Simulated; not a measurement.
Reaction (cleavage of the Si–Si bond): `B[SiH](C)[SiH3]` + `[OH][Zn][O][SiH3]` → `[SiH3][O][Zn][O][SiH3]` + `B[SiH2]C`

Computed with an electronic-structure code on PBE0-D4/def2-TZVP structures; ΔE is electronic, products minus reactants. CCSD(T)/CBS adds triple-zeta CCSD(T) − MP2 to the extrapolated MP2 energy (def2 sets, frozen cores). Functionals use def2-TZVPP. B3LYP here is the variant with VWN-RPA as its local correlation; programs differ in this. Scalar relativity is left out up to krypton. Each species was taken in one conformer, which may not be the lowest.

`B[SiH](C)[SiH3]`:

Cartesian coordinates in Å:
```
B 1.103 -0.934 1.449
Si 0.336 -0.492 -0.329
C 1.076 0.983 -1.233
Si -1.886 0.003 0.291
H 0.942 -2.016 1.933
H 1.636 -0.101 2.124
H 0.243 -1.670 -1.240
H 0.491 1.236 -2.120
H 2.099 0.767 -1.552
H 1.104 1.857 -0.579
H -2.549 -1.169 0.923
H -1.930 1.141 1.251
H -2.666 0.393 -0.918
```

`[OH][Zn][O][SiH3]`:

Cartesian coordinates in Å:
```
O 1.604 1.178 2.577
Zn 0.966 0.389 1.137
O 0.415 -0.542 -0.244
Si -0.837 -0.739 -1.258
H 1.575 2.136 2.564
H -0.556 -1.880 -2.168
H -2.103 -1.021 -0.521
H -1.064 0.480 -2.087
```

`[SiH3][O][Zn][O][SiH3]`:

```xyz
11

Si    1.838   -2.307   -0.922
O     0.625   -1.823    0.046
Zn   -0.430   -0.467    0.383
O    -1.570    0.795    0.797
Si   -1.742    2.411    0.836
H     1.400   -2.385   -2.345
H     2.296   -3.653   -0.488
H     2.994   -1.366   -0.858
H    -1.533    3.013   -0.512
H    -3.116    2.740    1.296
H    -0.762    3.040    1.767
```

`B[SiH2]C`:

Z-matrix (Å, degrees):
```
Si
C 1 1.876
B 1 2.010 2 116.0
H 1 1.496 2 109.7 3 -120.9
H 1 1.495 2 109.8 3 122.6
H 2 1.092 1 110.7 3 -60.3
H 2 1.092 1 110.7 3 59.3
H 2 1.092 1 111.2 3 179.5
H 3 1.197 1 119.3 2 177.5
H 3 1.197 1 123.7 2 -3.1
```

| level | ΔE (kcal/mol) |
| --- | --- |
| B3LYP-D4 | -22.4 |
| B2PLYP | -24.5 |
| PBE-QIDH | -22.6 |
| BLYP | -21.3 |
| HF/def2-SVP | -33.3 |
| CCSD(T)/def2-SVP | -26.2 |
| MP2/def2-TZVPP | -24.7 |
| MP2/CBS(def2) | -24.4 |

Problem. What does CCSD(T)/CBS give? (An estimate is asked.)

Solution. The program gave: -23.3 kcal/mol. The listed levels differ from it by 0.9, -1.2, 0.7, 2.0, -10.0, -2.9, -1.4, -1.1 kcal/mol.

Largest T1 diagnostic among the species: 0.016.

From r2SCAN to r2SCAN0 (25 % exact exchange), in def2-TZVPP and without D4, ΔE moves by −1.8 kcal/mol. In def2-TZVPP, CCSD(T) changes the Hartree–Fock value by +9.7 kcal/mol (the triples alone add +1.5 kcal/mol) and MP2 changes it by +8.6 kcal/mol.

CCSD(T)/CBS has its own doubt, a few kJ/mol, so smaller differences from it don't rank the levels.

Wall times of runs on species here (8 to 13 atoms): CCSD(T)/def2-SVP single point (2 runs), 1.5 to 3.6 s each on 2 to 4 threads; PBE0-D4/def2-TZVPP single point (4 runs), 2 to 4.8 s each on 2 to 4 threads, plus one NVIDIA H100 GPU for one of the runs; B3LYP-D4/def2-TZVPP single point (4 runs), 3 to 6 s each on 2 to 4 threads, plus one NVIDIA H100 GPU for one of the runs; PBE0-D4/def2-TZVP relaxation (4 runs), 13 to 67 s each on 2 to 4 threads, plus one NVIDIA H100 GPU for one of the runs; CCSD(T)/def2-TZVPP single point (2 runs), 36 s to 1.9 min each on 2 to 4 threads; PBE0-D4/def2-TZVP vibrational analysis (4 runs), 68 s to 2.7 min each on 2 to 4 threads, plus one NVIDIA H100 GPU for one of the runs. They ran on various AMD EPYC and Arm Neoverse processors. The hosts and some GPUs were shared with other jobs. The program was a development build.
